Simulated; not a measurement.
Species: the nickel ion Ni2+. Configuration: [Ne] 3s2 3p4 3d8 4d2 (not the ground configuration). All-electron calculation, Dirac Kohn-Sham, PBE, spin-unpolarised, spherical densities, finite nucleus; open shells fill j = l - 1/2 first; Fermi nuclear charge, rms radius 3.7757 fm. Program: a radial shooting solver on a logarithmic mesh with Libxc functionals.

Unscreened Slater integrals over Kohn-Sham orbitals (cm^-1). Large and small components are both included. Empty in this configuration: 4s1/2.

| integral | value |
|---|---|
| F0(4d3/2,4d3/2) | 58145 |
| F2(4d3/2,4d3/2) | 30641 |
| F0(4d3/2,3d5/2) | 77314 |
| F2(4d3/2,3d5/2) | 12690 |
| G2(4d3/2,3d5/2) | 4964.2 |
| G4(4d3/2,3d5/2) | 3607.7 |
| F0(4d3/2,3d3/2) | 77343 |
| F2(4d3/2,3d3/2) | 12651 |
| G0(4d3/2,3d3/2) | 4891.3 |
| G2(4d3/2,3d3/2) | 4970.5 |
| F0(4d3/2,3p3/2) | 77803 |
| F2(4d3/2,3p3/2) | 11226 |
| G1(4d3/2,3p3/2) | 4428.0 |
| G3(4d3/2,3p3/2) | 3447.4 |
| F0(4d3/2,4s1/2) | 69116 |
| G2(4d3/2,4s1/2) | 22978 |
| F0(3d5/2,3d5/2) | 239040 |
| F2(3d5/2,3d5/2) | 113030 |
| F4(3d5/2,3d5/2) | 70812 |
| F0(3d5/2,3d3/2) | 239520 |
| F2(3d5/2,3d3/2) | 113240 |
| G2(3d5/2,3d3/2) | 113120 |
| G4(3d5/2,3d3/2) | 70869 |
| F0(3d5/2,3p3/2) | 248620 |
| F2(3d5/2,3p3/2) | 119190 |
| G1(3d5/2,3p3/2) | 146430 |
| G3(3d5/2,3p3/2) | 89782 |
| F0(3d5/2,4s1/2) | 120380 |
| G2(3d5/2,4s1/2) | 13052 |
| F0(3d3/2,3d3/2) | 240010 |
| F2(3d3/2,3d3/2) | 113450 |
| F0(3d3/2,3p3/2) | 249140 |
| F2(3d3/2,3p3/2) | 119390 |
| G1(3d3/2,3p3/2) | 146570 |
| G3(3d3/2,3p3/2) | 89876 |
| F0(3d3/2,4s1/2) | 120450 |
| G2(3d3/2,4s1/2) | 12955 |
| F0(3p3/2,3p3/2) | 260940 |
| F2(3p3/2,3p3/2) | 130970 |
| F0(3p3/2,4s1/2) | 121900 |
| G1(3p3/2,4s1/2) | 8940.9 |
| F0(4s1/2,4s1/2) | 95642 |

The calculation behind this took 0.11 s on one thread (processor not recorded).
